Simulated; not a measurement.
Results of a calculation; reference values are marked as such.
Isoelectronic series with 59 electrons, each ion in its NIST ground configuration. Code: a radial shooting solver on a logarithmic mesh with Libxc functionals. Model: Dirac Kohn-Sham, LDA (Slater exchange, Perdew-Wang correlation), spin-unpolarised, spherical densities, finite nucleus; open shells fill j = l - 1/2 first; Fermi nuclear charge, rms radius of each element as measured or else 0.836 A^(1/3) + 0.57 fm. Total energies (hartree) and orbital eigenvalues (hartree):

ion,configuration,E (hartree),4f5/2,4d5/2
Pr,[Xe] 4f3 6s2,-9235.4305,-0.05584,-3.99191
Sm3+,[Xe] 4f5,-10425.1321,-1.20911,-5.79229
Tb6+,[Kr] 4d10 4f8 5s2 5p3,-11700.6687,-3.04175,-8.26606
Er9+,[Kr] 4d10 4f10 5s2 5p1,-13066.3947,-5.50143,-11.42516
Lu12+,[Kr] 4d10 4f11 5s2,-14524.2828,-8.71931,-15.38719
W15+,[Kr] 4d10 4f11 5s2,-16075.7329,-12.84174,-20.27417
Ir18+,[Kr] 4d10 4f12 5s1,-17723.1494,-17.19308,-25.38772
Hg21+,[Kr] 4d10 4f13,-19470.8202,-22.04393,-31.01554
Bi24+,[Kr] 4d10 4f13,-21320.5928,-27.90034,-37.64195
Rn27+,[Kr] 4d10 4f13,-23276.2064,-34.35574,-44.86339
Ac30+,[Kr] 4d10 4f13,-25342.7982,-41.40320,-52.67379
U33+,[Kr] 4d10 4f13,-27524.1525,-49.03820,-61.06943
Am36+,[Kr] 4d10 4f13,-29827.2411,-57.25747,-70.04769
Cf39+,[Kr] 4d10 4f13,-32259.0668,-66.05888,-79.60699
Md42+,[Kr] 4d10 4f13,-34825.8319,-75.44116,-89.74658

Cost: 15 timed runs behind this took 0.14 to 0.19 s of wall time each (median 0.16 s), on one thread (processor not recorded).
